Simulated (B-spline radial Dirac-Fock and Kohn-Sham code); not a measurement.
## Scattering functions of Ac¹¹⁺

System: actinium as Ac¹¹⁺ in the configuration [Xe] 4f14 5d10.

Method: Dirac-Fock orbitals of the configuration average with a finite nucleus. Computed with a radial finite-basis atomic code. f₀ is the Fourier transform of the spherical electron density, S the Waller-Hartree incoherent function, and s = sin θ/λ.

```tsv
s (Å⁻¹)	f₀	S
0	78.000	0.000
0.05	77.621	0.329
0.1	76.507	1.270
0.15	74.728	2.702
0.2	72.391	4.463
0.25	69.626	6.396
0.3	66.574	8.381
0.35	63.370	10.346
0.4	60.137	12.266
0.45	56.973	14.138
0.5	53.950	15.974
0.6	48.496	19.564
0.7	43.898	23.015
0.8	40.057	26.240
0.9	36.790	29.164
1	33.926	31.763
1.1	31.344	34.065
1.2	28.978	36.126
1.4	24.813	39.751
1.6	21.417	42.960
1.8	18.794	45.889
2	16.851	48.586
2.5	13.857	54.376
3	11.818	58.746
3.5	9.929	61.919
4	8.246	64.300
5	5.988	67.731
6	4.907	70.115
```

f₀ starts at the number of electrons, 78, and has fallen to half at s ≈ 0.83 Å⁻¹. The sum of ⟨r²⟩ over the electrons is 20.70 bohr².
